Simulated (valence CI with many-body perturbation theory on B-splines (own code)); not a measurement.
Results of a calculation; reference values are marked as such.
**Fr⁷⁹⁺: what each term of the Hamiltonian does**

Level of theory: configuration interaction combined with many-body perturbation theory (CI+MBPT): six valence electrons over a frozen Dirac-Fock core [He], radial functions for each j: 9 s, 9 p, 8 d, 6 f, 3 g, 1 h, with the one-electron correlation potential Σ1 (screened to all orders), the two-electron term Σ2, the three-electron term Σ3, Breit, model QED; selected single and double excitations, second order for the rest, scaled by the run's own slope (own B-spline code, finite nucleus).

No measured spectrum was set against this ion. As an estimate, large intervals hold to a few tenths of a per cent, small ones and those within an open d or f shell to about a per cent. Among the levels kept, up to 1900 cm⁻¹ of a level comes from second order outside the variational space, and about a tenth of that is noise between levels of different J, which matters for small intervals.

Each rung adds one term. CI alone is the Dirac-Coulomb CI over the frozen core; QED comes last and gives the full result, which names the levels. Energies are above (2s^2 2p1/2^2 2p3/2^2) J=2 on the same rung, in eV.

Levels are named by their leading jj configuration (3d3/2^4 stands for four electrons in 3d with j = 3/2), which in mixed levels can hold well under half, so a name can repeat and another be missing.

```tsv
Level	CI alone
(2s^2 2p1/2^2 2p3/2^2) J=0	64
(2s^2 2p1/2 2p3/2^3) J=1	3030
(2s^2 2p1/2 2p3/2^3) J=2	3061
(2s 2p1/2^2 2p3/2^3) J=2	3570
(2s 2p1/2^2 2p3/2^3) J=1	3672
(2s^2 2p3/2^4) J=0	6121
(2s 2p1/2 2p3/2^4) J=0	6616
(2s 2p1/2 2p3/2^4) J=1	6667
(2p1/2^2 2p3/2^4) J=0	7284
(2s^2 2p1/2^2 2p3/2 3s) J=2	11951
(2s^2 2p1/2^2 2p3/2 3s) J=1	11962
(2s^2 2p1/2^2 2p3/2 3p1/2) J=1	12109
(2s^2 2p1/2^2 2p3/2 3p1/2) J=2	12113
(2s^2 2p1/2^2 2p3/2 3p3/2) J=3	12986
(2s^2 2p1/2^2 2p3/2 3p3/2) J=1	12986
(2s^2 2p1/2^2 2p3/2 3p3/2) J=2	13021
```

What do these energies become with core correlation, Breit and QED?

(2s^2 2p1/2^2 2p3/2^2) J=0 78 (+14.6); (2s^2 2p1/2 2p3/2^3) J=1 3002 (-27.2); (2s^2 2p1/2 2p3/2^3) J=2 3020 (-40.5); (2s 2p1/2^2 2p3/2^3) J=2 3531 (-38.8); (2s 2p1/2^2 2p3/2^3) J=1 3638 (-33.6); (2s^2 2p3/2^4) J=0 6064 (-57.4); (2s 2p1/2 2p3/2^4) J=0 6551 (-64.3); (2s 2p1/2 2p3/2^4) J=1 6593 (-73.1); (2p1/2^2 2p3/2^4) J=0 7215 (-68.6); (2s^2 2p1/2^2 2p3/2 3s) J=2 11940 (-10.9); (2s^2 2p1/2^2 2p3/2 3s) J=1 11952 (-10.1); (2s^2 2p1/2^2 2p3/2 3p1/2) J=1 12100 (-8.5); (2s^2 2p1/2^2 2p3/2 3p1/2) J=2 12101 (-12.4); (2s^2 2p1/2^2 2p3/2 3p3/2) J=3 12963 (-22.9); (2s^2 2p1/2^2 2p3/2 3p3/2) J=1 12964 (-21.6); (2s^2 2p1/2^2 2p3/2 3p3/2) J=2 13000 (-20.8).

How does the ionisation energy move along the ladder, and which term matters most?

CI alone 23202, + Σ1 23202, + Σ2 23203, + Σ3 23202, + Breit 23177, + QED 23172 eV. The largest step is Breit, -26 eV. NIST lists 23170 ± 140 eV (theoretical).

Timing: the calculation behind this took 4.7 min of wall time on one thread of Intel Xeon at 2.3 GHz. The host was shared with other jobs.
